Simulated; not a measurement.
C$_{2}$H$_{4}$FSi$_{2}$ (`F[SiH2]C#C[SiH2]`) radical, relaxed with UKS PBE-D4/def2-SVP in the Gaussian-basis code of the program from a rough embedded geometry. The force threshold is 0.03 eV/Å; the program also tests the step.

Charge 0, multiplicity 2.

Start:

```xyz
9

F     0.978   -0.121    2.942
Si    1.224    0.724    1.597
C     0.147   -0.030    0.273
C    -0.618   -0.415   -0.551
Si   -1.685   -1.216   -1.885
H     2.663    0.691    1.190
H     0.832    2.160    1.885
H    -0.879   -1.618   -3.041
H    -2.663   -0.175   -2.410
```

```
step  energy (eV)  largest force (eV/Å)  largest move (Å)
   1  -20587.4402                 4.972             0.000
   2  -20587.6961                 0.795             0.095
   3  -20587.7259                 0.255             0.029
   4  -20587.7359                 0.022             0.053
```

End:

```xyz
9

F     1.012   -0.126    2.984
Si    1.205    0.732    1.603
C     0.138    0.032    0.291
C    -0.568   -0.395   -0.640
Si   -1.637   -1.124   -1.907
H     2.640    0.629    1.187
H     0.797    2.148    1.872
H    -0.856   -1.703   -3.048
H    -2.731   -0.193   -2.342
```

Hardware: 4 threads of an AMD EPYC 9R45 on a shared host. Wall time 2.4 s, peak host memory 0.19 GiB.
